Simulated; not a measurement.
Reactions of CH5FS2Si, SMILES `FC([SiH3])SS`.

Isolated molecules relaxed with PBE0-D4/def2-TZVP; ΔE leaves out vibrations. CCSD(T)/CBS is the MP2 limit (def2-TZVPP, def2-QZVPP) plus CCSD(T) − MP2 in def2-TZVPP, frozen cores. Functionals use def2-TZVPP. B3LYP here is the variant with VWN-RPA as its local correlation; programs differ in this. Elements past krypton have def2 core potentials. For Ga, Ge, Se, Sn, Te outer-core shells are correlated without core-valence functions, which leaves a few kJ/mol of doubt a bond. Scalar relativity is left out up to krypton. One conformer a species, not always the lowest.

```
                                                            reaction  B3LYP-D4 (eV)
 `FC([SiH3])SS` + `O[SiH](F)[SeH]` → `F[SiH]([SeH])O[SiH3]` + `FCSS`          -1.22
      `FC([SiH3])SS` + `[OH][Ge][Cl]` → `[SiH3][O][Ge][Cl]` + `FCSS`          -1.18
          `FC([SiH3])SS` + `[OH][GaH2]` → `[SiH3][O][GaH2]` + `FCSS`          -1.22
`FC([SiH3])SS` + `[CH3][AlH][TeH]` → `[CH3][AlH][Te][SiH3]` + `FCSS`          -0.80
      `FC([SiH3])SS` + `[OH][Sn][Cl]` → `[SiH3][O][Sn][Cl]` + `FCSS`          -1.35
```

(1) Give the CCSD(T)/CBS values in the same order. (Best estimate.)

Largest T1 diagnostic: 0.017, for `[OH][Sn][Cl]`.

## Answers

(1) The calculation gave: -1.22, -1.18, -1.21, -0.85, -1.34 eV.

Wall times of runs on species here (4 to 11 atoms): PBE0-D4/def2-TZVPP single point (12 runs), 0.75 to 5.5 s each; PBE0-D4/def2-TZVP vibrational analysis (10 runs), 16 s to 2.8 min each. They ran on 2 to 4 threads of various Arm Neoverse and Intel Xeon processors (where recorded). Some hosts were shared with other jobs. The program was a development build.
